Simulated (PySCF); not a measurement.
Dipole response of Rn (radon, neutral)

[Xe] 4f14 5d10 6s2 6p5 7s1, high-spin 3P determinant (an excited configuration). Calculation: PySCF 2.14, in aug-cc-pwCVTZ-DK3 (11s10p8d5f1g, 125 functions); scalar relativity by spin-free X2C-1e. Coupled (time-dependent) response in atomic units; α is the mean over directions.

```csv
method,mean α (bohr³),"α xx, yy, zz",C₆ (like pair),S(−4)
PBE,235.0,"286.4, 209.3, 209.3",3141,55660
```

S(−4) is the Cauchy moment in α(ω) = α(0) + S(−4) ω² + …

Spin-orbit coupling is absent.

α(iu) at PBE:

```tsv
u (hartree)	α(iu) (bohr³)
0	235.0
0.0500	151.2
0.100	81.19
0.200	38.79
0.300	26.23
0.500	15.96
0.750	10.19
1.00	7.173
1.50	4.251
2.00	2.900
3.00	1.658
5.00	0.7706
```

A single London oscillator, α(iu) = α/(1 + u²/ω²), gives C₆ = (3/4) ω α². Matching the computed C₆ needs ω = 4 × 3141 / (3 × 235.0²) = 0.0758 hartree.

The components differ because the open shell of this determinant is not spherical; for a pure term their mean is the scalar polarisability.

Spin-orbit coupling, absent here, splits the open shell strongly. The outer electron is Rydberg-like, and this basis confines it to a smaller radius and binds it less than a complete one would.
